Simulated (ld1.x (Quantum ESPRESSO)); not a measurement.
# Pseudopotential generation for Tm: PAW, PBE, fully relativistic.

Tm, PAW, made with ld1.x (Quantum ESPRESSO) 7.5 (PBE, fully relativistic). Core [Xe], reference 4f13 5d0 6s2 6p0. Waves: 6s (bound): rcut 3.00, rcutus 3.85 bohr; 6s channel at 4.6 Ry: rcut 3.00, rcutus 3.85 bohr; 6p (bound, empty): rcut 2.80, rcutus 3.40 bohr; 6p channel at 1.95 Ry: rcut 2.80, rcutus 3.40 bohr; 5d (bound, empty): rcut 2.25, rcutus 2.85 bohr; 5d channel at 2.8 Ry: rcut 2.25, rcutus 2.85 bohr; 4f (bound): rcut 1.05, rcutus 1.20 bohr; 4f channel at 1.3 Ry: rcut 1.05, rcutus 1.20 bohr. Local part: all-electron potential smoothed inside 1.95 bohr (lloc = -1). Core correction: a·sin(br)/r model core inside 0.80 bohr. Augmentation charge: BESSEL, radius 0.90 bohr.

Open shells are filled in proportion to 2j + 1 (rel_dist='average').

All-electron outer shells of the reference configuration (PBE, scalar-relativistic, ld1.x):

```csv
shell,level (eV),outermost node (bohr),outermost maximum (bohr)
5s,-53.37,0.59,1.10
5p,-26.90,0.63,1.26
6s,-3.87,1.49,3.33
4f,-3.09,–,0.50
6p,-1.12,1.84,4.67
5d,-0.79,0.72,2.12
```

Q: Does the generator finish with these settings?

A: No. ld1.x (Quantum ESPRESSO) 7.5 stopped with "run_pseudo: Errors in PS-KS equation": the pseudo-atom solver did not find the valence states with the expected number of nodes, which is the usual sign of a ghost state. Before that it printed "Warning: n=1, l=0 expected 0 nodes, found 1".

The calculation behind this lasted 0.97 s of wall time on one thread (processor not recorded).
